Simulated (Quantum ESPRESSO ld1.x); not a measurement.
Question: Isoelectronic series with 17 electrons, each ion in its NIST ground configuration. All-electron calculation, scalar-relativistic Kohn-Sham, LDA (Slater exchange, VWN5 correlation), spin-polarised, spherical densities, point nucleus; open shells are filled with parallel spins first. Program: ld1.x of Quantum ESPRESSO 7.5. Total energies (hartree) and mean radii <r> (bohr) (* marks an orbital that is empty in some or all of the ions):

| ion | configuration | E (hartree) | 4s up* | 3d down* | 3d up* | 3p down | 3p up | 3s down |
|---|---|---|---|---|---|---|---|---|
| Zr23+ | [Ne] 3s2 3p5 | -3262.6849 | 0.7910 | 0.3579 | 0.3579 | 0.3986 | 0.3983 | 0.4083 |
| Cd31+ | [Ne] 3s2 3p5 | -4878.7485 | 0.6170 | 0.2794 | 0.2794 | 0.3147 | 0.3145 | 0.3237 |
| Ba39+ | [Ne] 3s2 3p5 | -6850.198 | 0.5039 | 0.2291 | 0.2292 | 0.2594 | 0.2593 | 0.2667 |
| Gd47+ | [Ne] 3s2 3p5 | -9199.366 | 0.4240 | 0.1941 | 0.1941 | 0.2200 | 0.2199 | 0.2255 |
| Hf55+ | [Ne] 3s2 3p5 | -11955.469 | 0.3640 | 0.1682 | 0.1682 | 0.1904 | 0.1904 | 0.1940 |
| Hg63+ | [Ne] 3s2 3p5 | -15157.113 | 0.3171 | 0.1482 | 0.1482 | 0.1674 | 0.1673 | 0.1689 |
| Ra71+ | [Ne] 3s2 3p5 | -18856.441 | 0.2790 | 0.1323 | 0.1323 | 0.1488 | 0.1488 | 0.1484 |

Estimate the row of Cm79+ ([Ne] 3s2 3p5).

Answer: E (hartree) -23126.426; 4s up* 0.2472; 3d down* 0.1193; 3d up* 0.1193; 3p down 0.1335; 3p up 0.1335; 3s down 0.1309.

Cost: 8 timed runs behind this took 0.62 to 0.67 s of wall time each (median 0.65 s), on one thread (processor not recorded).
